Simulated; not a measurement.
Reactions of `C[NH][SnH]([Cl])[O]C`.

Program: an electronic-structure code. Geometries: PBE0-D4/def2-TZVP. ΔE: electronic, gas phase. CBS: MP2 limit from def2 TZ/QZ plus the TZ coupled-cluster correction, frozen cores. This one scheme is used for every species. Double bonds are as drawn, so ΔE can hold a change between cis and trans. Functionals use def2-TZVPP. B3LYP here is the variant with VWN-RPA as its local correlation; programs differ in this. def2 core potentials past Kr. For Br, Hf, I, In, Sn outer-core shells are correlated without core-valence functions, which leaves a few kJ/mol of doubt a bond. Scalar relativity is left out up to krypton. One conformer a species, not always the lowest. Close contacts that the SMILES don't draw, and that count in the energies: Al···Cl 2.46 Å in `Cl[CH2][AlH][Cl]`; Cl···Al 2.55 Å in `C[O][AlH][CH2]Cl`.

```tsv
reaction	CCSD(T)/CBS(def2) (kJ/mol)
`C[NH][SnH]([Cl])[O]C` + `[Cl][InH][I]` → `C[NH][SnH2][O]C` + `[Cl][In]([Cl])[I]`	0
`C[NH][SnH]([Cl])[O]C` + `O[SiH](S)Cl` → `C[O][SnH]([OH])[Cl]` + `CN[SiH](S)Cl`	11
`C[NH][SnH]([Cl])[O]C` + H–F → `C[O][SnH]([F])[Cl]` + CH₃NH₂	-51
`C[NH][SnH]([Cl])[O]C` + `BC(=C)O` → `[BH2][SnH]([Cl])[O]C` + `C=C(O)NC`	?
`C[NH][SnH]([Cl])[O]C` + `F/C=C(/Cl)Br` → `C[NH][SnH]([F])[O]C` + `Cl/C=C(/Cl)Br`	?
`C[NH][SnH]([Cl])[O]C` + `CCBO[SiH3]` → `C[O][SnH]([Cl])[O][SiH3]` + `CCBNC`	?
`C[NH][SnH]([Cl])[O]C` + `CSC([SiH3])S` → `C[O][SnH]([Cl])[S]C` + `CNC([SiH3])S`	-41
`C[NH][SnH]([Cl])[O]C` + `[F][Hf]([F])([F])[F]` → `C[O][SnH]([F])[Cl]` + `C[NH][Hf]([F])([F])[F]`	53
`C[NH][SnH]([Cl])[O]C` + `C[SiH](N)Cl` → `C[O][SnH]([Cl])[Cl]` + `CN[SiH](C)N`	-36
`C[NH][SnH]([Cl])[O]C` + `Cl[CH2][AlH][Cl]` → `C[NH][SnH]([Cl])[Cl]` + `C[O][AlH][CH2]Cl`	-32
```

Fill in the missing values. (Estimate.)

The calculation gave: `C[NH][SnH]([Cl])[O]C` + `BC(=C)O` → `[BH2][SnH]([Cl])[O]C` + `C=C(O)NC`: +49.7 kJ/mol; `C[NH][SnH]([Cl])[O]C` + `F/C=C(/Cl)Br` → `C[NH][SnH]([F])[O]C` + `Cl/C=C(/Cl)Br`: +6.5 kJ/mol; `C[NH][SnH]([Cl])[O]C` + `CCBO[SiH3]` → `C[O][SnH]([Cl])[O][SiH3]` + `CCBNC`: -57.0 kJ/mol.

Largest T1 diagnostic: 0.016, for `[F][Hf]([F])([F])[F]`.

Wall-clock times of runs on species here (2 to 15 atoms): PBE0-D4/def2-TZVPP single point (30 runs), 0.15 to 15 s each on 2 to 4 threads, plus one NVIDIA H100 GPU for 5 of the runs; PBE0-D4/def2-TZVP vibrational analysis (17 runs), 1.2 s to 6.5 min each on 2 to 4 threads, plus one NVIDIA H100 GPU for one of the runs. They ran on various AMD EPYC, Arm Neoverse and Intel Xeon processors (where recorded). Some hosts and some GPUs were shared, so the times are rough. The program was a development build.
